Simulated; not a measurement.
Gas-phase electronic energies from the program, PBE0-D4/def2-TZVP geometries. CCSD(T)/CBS adds triple-zeta CCSD(T) − MP2 to the extrapolated MP2 energy (def2 sets, frozen cores). This one scheme is used for every species. DFT in def2-TZVPP. B3LYP here is the variant with VWN-RPA as its local correlation; programs differ in this. Each species was taken in one conformer, which may not be the lowest.

Reaction (formal exchange of groups at a C–C bond): `CC1(C)C=N1` + `NCBO` → `CB(O)CN` + `CC1C=N1`

`CC1(C)C=N1`:

Cartesian coordinates in Å:
```
C -0.725 0.904 -0.770
C 0.208 0.098 0.091
C -0.006 -1.390 0.051
C 0.940 0.715 1.173
N 1.658 0.577 0.160
H -1.763 0.770 -0.452
H -0.486 1.967 -0.724
H -0.656 0.582 -1.814
H -1.004 -1.651 0.415
H 0.730 -1.912 0.664
H 0.078 -1.762 -0.975
H 1.026 1.103 2.182
```

`NCBO`:

Z-matrix (Å, degrees):
```
C
B 1 1.581
N 1 1.470 2 109.5
H 1 1.098 2 113.0 3 -128.3
H 1 1.098 2 106.3 3 117.2
O 2 1.344 1 117.0 3 -10.3
H 2 1.199 1 124.0 3 171.3
H 3 1.012 1 110.6 2 -88.7
H 3 1.011 1 112.1 2 152.2
H 6 0.977 2 106.4 1 -0.2
```

`CB(O)CN`:

Z-matrix (Å, degrees):
```
C
B 1 1.564
H 1 1.091 2 112.9
H 1 1.094 2 110.5 3 123.0
H 1 1.097 2 110.2 3 -120.6
O 2 1.364 1 117.8 3 6.8
C 2 1.583 1 123.1 3 -174.1
H 6 0.961 2 113.5 1 179.5
N 7 1.456 2 114.4 1 4.5
H 7 1.100 2 107.0 1 124.4
H 7 1.107 2 107.6 1 -123.3
H 9 1.012 7 110.8 2 -53.4
H 9 1.012 7 111.5 2 -172.6
```

`CC1C=N1`:

```xyz
9

C     0.259    1.075    0.125
C     0.265   -0.418    0.254
C    -0.739   -1.267   -0.341
N     0.309   -1.261   -1.018
H     1.275    1.459   -0.006
H    -0.336    1.391   -0.734
H    -0.161    1.542    1.021
H     0.858   -0.815    1.076
H    -1.729   -1.706   -0.377
```

| level | ΔE (eV) |
| --- | --- |
| PBE-D4 | -0.17 |
| B3LYP-D4 | -0.19 |
| MP2/def2-TZVPP | -0.14 |
| MP2/def2-QZVPP | -0.14 |

(1) What does CCSD(T)/CBS give? (An estimate is asked.)

Largest T1 diagnostic among the species: 0.012.

Answers

(1) The program gave: -0.17 eV. The listed levels differ from it by 0.00, -0.02, 0.03, 0.03 eV.

In def2-TZVPP, CCSD(T) changes the Hartree–Fock value by +0.10 eV (the triples alone add +0.03 eV) and MP2 changes it by +0.12 eV.

CCSD(T)/CBS has its own doubt, a few kJ/mol and more with outer-core shells, so smaller differences from it don't rank the levels.

Wall-clock times of runs on species here (9 to 13 atoms): PBE-D4/def2-TZVPP single point (4 runs), 1.9 to 2.6 s each on 2 to 4 threads; PBE0-D4/def2-TZVPP single point (4 runs), 1.9 to 2.6 s each on 2 to 4 threads; CCSD(T)/def2-QZVPP single point, 15 s on one NVIDIA H100 GPU, with 2 threads; MP2/def2-QZVPP single point (3 runs), 19 to 28 s each on 2 to 4 threads; CCSD(T)/def2-TZVPP single point (4 runs), 4.6 s to 3.2 min each on 2 to 4 threads, plus one NVIDIA H100 GPU for one of the runs; PBE0-D4/def2-TZVP vibrational analysis, 97 s on 2 threads. They ran on various AMD EPYC and Arm Neoverse processors. The hosts and some GPUs were shared, so the times are rough. The program was a development build.
